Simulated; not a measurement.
# Nudged elastic band run: B$_{9}$CN$_{9}$O$_{2}$

Input file:

```yaml
crystal:
  lattice:
    - [7.53, 0.0, 0.0]
    - [-3.765, 6.521171, 0.0]
    - [0.0, 0.0, 11.0]
  atoms:
    - { symbol: B, position: [-0.0015633, -0.00710865, 0.07779068] }
    - { symbol: "N", position: [0.22049803, 0.10383955, 0.0773474] }
    - { symbol: B, position: [-0.00159442, 0.32611381, 0.07792303] }
    - { symbol: "N", position: [0.22050539, 0.43719737, 0.07740876] }
    - { symbol: B, position: [-0.00139058, 0.65953154, 0.0767918] }
    - { symbol: "N", position: [0.22057703, 0.77054242, 0.07601415] }
    - { symbol: B, position: [0.33161089, -0.00728539, 0.07704567] }
    - { symbol: "N", position: [0.55385348, 0.10387502, 0.07740811] }
    - { symbol: B, position: [0.33164639, 0.3260902, 0.077167] }
    - { symbol: "N", position: [0.55380151, 0.43716037, 0.07622515] }
    - { symbol: B, position: [0.33163206, 0.65943616, 0.0769702] }
    - { symbol: "N", position: [0.55386579, 0.77052925, 0.07720875] }
    - { symbol: B, position: [0.66488388, -0.00728365, 0.07766955] }
    - { symbol: "N", position: [0.88719672, 0.10386673, 0.0781183] }
    - { symbol: B, position: [0.6647652, 0.32603606, 0.07722714] }
    - { symbol: "N", position: [0.8871869, 0.43727254, 0.07802363] }
    - { symbol: B, position: [0.66468807, 0.65923592, 0.07716515] }
    - { symbol: "N", position: [0.88716898, 0.77046588, 0.07801345] }
    - { symbol: C, position: [0.88259799, 0.65658281, 0.37383109] }
    - { symbol: O, position: [0.70314933, 0.56774007, 0.37339759] }
    - { symbol: O, position: [1.06204725, 0.74526791, 0.37488981] }
basis:
  ecutwfc: 420.0
kpoints:
  mp_grid: { grid: [2, 2, 1] }
hamiltonian:
  xc: pbe
  dispersion: d3bj
scf:
  occupations: { method: gaussian, width: 0.05 }
  lower_state_search: "off"
neb:
  images: 5
  f_tol: 0.05
  initial_path: idpp
  max_iterations: 55
  final_atoms:
    - { symbol: B, position: [-0.00197859, -0.00743073, 0.07716515] }
    - { symbol: "N", position: [0.22050232, 0.10379923, 0.07801345] }
    - { symbol: B, position: [-0.00178278, 0.3260497, 0.07766955] }
    - { symbol: "N", position: [0.22053006, 0.43720008, 0.0781183] }
    - { symbol: B, position: [-0.00190146, 0.65936941, 0.07722714] }
    - { symbol: "N", position: [0.22052024, 0.77060589, 0.07802363] }
    - { symbol: B, position: [0.33194276, -0.00713511, 0.0767918] }
    - { symbol: "N", position: [0.55391037, 0.10387577, 0.07601415] }
    - { symbol: B, position: [0.33177004, 0.3262247, 0.07779068] }
    - { symbol: "N", position: [0.55383137, 0.4371729, 0.0773474] }
    - { symbol: B, position: [0.33173892, 0.65944716, 0.07792303] }
    - { symbol: "N", position: [0.55383873, 0.77053072, 0.07740876] }
    - { symbol: B, position: [0.6649654, -0.00723049, 0.0769702] }
    - { symbol: "N", position: [0.88719913, 0.1038626, 0.07720875] }
    - { symbol: B, position: [0.66494423, 0.32604796, 0.07704567] }
    - { symbol: "N", position: [0.88718682, 0.43720837, 0.07740811] }
    - { symbol: B, position: [0.66497973, 0.65942355, 0.077167] }
    - { symbol: "N", position: [0.88713485, 0.77049372, 0.07622515] }
    - { symbol: C, position: [1.21593133, 0.98991616, 0.37383109] }
    - { symbol: O, position: [1.03648267, 0.90107342, 0.37339759] }
    - { symbol: O, position: [1.39538059, 1.07860126, 0.37488981] }
  order_check: true
```

Run as:

```bash
$ dft run input.yaml --threads 1 --pin off --max-ram 3072MiB --backend cpu --events-out ev --progress --plain --runs-dir out
```

Output, in part (warnings, iteration lines):

```
NEB end point (image 0): max|allowed force component| = 2.513e-2 eV/Å (the criterion of neb.relax_end_points is 1.000e-2)
NEB end point (image 6): max|allowed force component| = 2.513e-2 eV/Å (the criterion of neb.relax_end_points is 1.000e-2)
NEB iter   1: max|band force component| = 3.017e0 eV/Å  barrier→ = 0.3214 eV  barrier← = 0.3214 eV  Δτ_max = 0.1629 Å  (56 SCF iters)
NEB iter   2: max|band force component| = 2.032e0 eV/Å  barrier→ = 0.1878 eV  barrier← = 0.1878 eV  Δτ_max = 0.2000 Å  (43 SCF iters)
NEB iter   3: max|band force component| = 5.481e0 eV/Å  barrier→ = 0.9697 eV  barrier← = 0.9697 eV  Δτ_max = 0.0955 Å  (42 SCF iters)
NEB iter   4: max|band force component| = 2.493e0 eV/Å  barrier→ = 0.2894 eV  barrier← = 0.2894 eV  Δτ_max = 0.1987 Å  (37 SCF iters)
NEB iter   5: max|band force component| = 2.572e0 eV/Å  barrier→ = 0.4496 eV  barrier← = 0.4496 eV  Δτ_max = 0.1021 Å  (38 SCF iters)
NEB iter   6: max|band force component| = 2.793e1 eV/Å  barrier→ = 2.6701 eV  barrier← = 2.6701 eV  Δτ_max = 0.0524 Å  (39 SCF iters)
NEB iter   7: max|band force component| = 9.426e0 eV/Å  barrier→ = 0.6336 eV  barrier← = 0.6336 eV  Δτ_max = 0.1014 Å  (40 SCF iters)
NEB iter   8: max|band force component| = 3.374e0 eV/Å  barrier→ = 0.1381 eV  barrier← = 0.1381 eV  Δτ_max = 0.1962 Å  (37 SCF iters)
NEB iter   9: max|band force component| = 6.763e0 eV/Å  barrier→ = 0.9935 eV  barrier← = 0.9935 eV  Δτ_max = 0.0987 Å  (39 SCF iters)
NEB iter  10: max|band force component| = 3.552e0 eV/Å  barrier→ = 1.0824 eV  barrier← = 1.0824 eV  Δτ_max = 0.0518 Å  (36 SCF iters)
NEB iter  11: max|band force component| = 3.148e0 eV/Å  barrier→ = 0.5535 eV  barrier← = 0.5535 eV  Δτ_max = 0.0489 Å  (36 SCF iters)
NEB iter  12: max|band force component| = 2.503e0 eV/Å  barrier→ = 0.2650 eV  barrier← = 0.2650 eV  Δτ_max = 0.0498 Å  (34 SCF iters)
NEB iter  13: max|band force component| = 1.814e0 eV/Å  barrier→ = 0.1730 eV  barrier← = 0.1730 eV  Δτ_max = 0.0250 Å  (34 SCF iters)
NEB iter  14: max|band force component| = 1.281e0 eV/Å  barrier→ = 0.0892 eV  barrier← = 0.0892 eV  Δτ_max = 0.0498 Å  (34 SCF iters)
NEB iter  15: max|band force component| = 3.569e-1 eV/Å  barrier→ = 0.0187 eV  barrier← = 0.0187 eV  CI = image 3  Δτ_max = 0.0991 Å  (33 SCF iters)
NEB iter  16: max|band force component| = 9.334e-2 eV/Å  barrier→ = 0.0139 eV  barrier← = 0.0139 eV  CI = image 3  Δτ_max = 0.0832 Å  (36 SCF iters)
NEB iter  17: max|band force component| = 6.424e-2 eV/Å  barrier→ = 0.0140 eV  barrier← = 0.0140 eV  CI = image 3  Δτ_max = 0.0567 Å  (36 SCF iters)
NEB iter  18: max|band force component| = 2.905e-2 eV/Å  barrier→ = 0.0136 eV  barrier← = 0.0136 eV  CI = image 3  CI's point: of a kind that is not told: the force calls were inconclusive, a negative curvature could not be distinguished from the path's own, the only one lies far off the path, or fixed occupations may fill a level only in part  Δτ_max = 0.0000 Å  (373 SCF iters)
```

The forces met the threshold. By the program's own check the climbing image is of a kind that is not told: the force calls were inconclusive, a negative curvature could not be distinguished from the path's own, the only one lies far off the path, or fixed occupations may fill a level only in part (lowest curvatures found: -0.02 and 0.03 eV/Å²). Limits of this set-up: slab without dipole correction.

Final band:

| image | path coordinate (Å) | energy (eV) |
| --- | --- | --- |
| 0 | 0.00 | 0.000 |
| 1 | 0.90 | -0.003 |
| 2 | 1.80 | 0.006 |
| 3 | 2.71 | 0.014 |
| 4 | 3.33 | 0.010 |
| 5 | 3.96 | 0.003 |
| 6 | 4.59 | 0.000 |

Time of the run: 16 min on 1 thread of Arm Neoverse V2, on a shared host, peak memory 1.1 GiB.
